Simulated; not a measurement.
Reactions of CH$_{8}$BNSi, SMILES `CBN[SiH3]`.

Calculated with an electronic-structure code (gas phase, PBE0-D4/def2-TZVP geometries, no zero-point term in ΔE). CBS: MP2 limit from def2 TZ/QZ plus the TZ coupled-cluster correction, frozen cores. This one scheme is used for every species. Functionals use def2-TZVPP. Elements past krypton have def2 core potentials. For Ge, Sb outer-core shells are correlated without core-valence functions, which leaves a few kJ/mol of doubt a bond. Scalar relativity is left out up to krypton. One conformer a species, not always the lowest.

```csv
reaction,ωB97X-V (kJ/mol),HF/CBS(def2) (kJ/mol),CCSD(T)/CBS(def2) (kJ/mol)
`CBN[SiH3]` + `C=O` → `CBC=O` + `N[SiH3]`,134,134,138
`CBN[SiH3]` + SiH₄ → `[SiH3]BN[SiH3]` + CH₄,18,30,17
`CBN[SiH3]` + `NC[SiH3]` → `CBNC[SiH3]` + `N[SiH3]`,-14,-11,-14
`CBN[SiH3]` + `S[CH2][SbH2]` → `C[CH](S)[SbH2]` + `BN[SiH3]`,42,46,38
`CBN[SiH3]` + `N[SiH2][GeH2][NH2]` → `BN[SiH3]` + `C[SiH](N)[GeH2][NH2]`,-5,0,-7
`CBN[SiH3]` + `CC(N)CN` → `CBC(C)N` + `NCN[SiH3]`,168,165,174
`CBN[SiH3]` + `C=C=C(C)OC` → `CB(C)N[SiH3]` + `C=C=COC`,-44,-39,-46
`CBN[SiH3]` + `FCN[SiH3]` → `FBN[SiH3]` + `CCN[SiH3]`,-141,-156,-149
`CBN[SiH3]` + `COC=O` → `CBOC=O` + `CN[SiH3]`,23,12,23
`CBN[SiH3]` + `C[SiH2]BO` → `C[SiH2]BO[SiH3]` + `CBN`,-41,-55,-41
```

Largest T1 diagnostic: 0.016, for `CBC=O`.

Wall-clock times of runs on species here (4 to 15 atoms): PBE0-D4/def2-TZVPP single point (29 runs), 0.25 to 10 s each on 2 to 4 threads, plus one NVIDIA H100 GPU for one of the runs; PBE0-D4/def2-TZVP vibrational analysis (19 runs), 1.7 s to 5.1 min each on 2 to 4 threads. They ran on various AMD EPYC, Arm Neoverse and Intel Xeon processors (where recorded). Some hosts and some GPUs were shared, and the program was a development build.
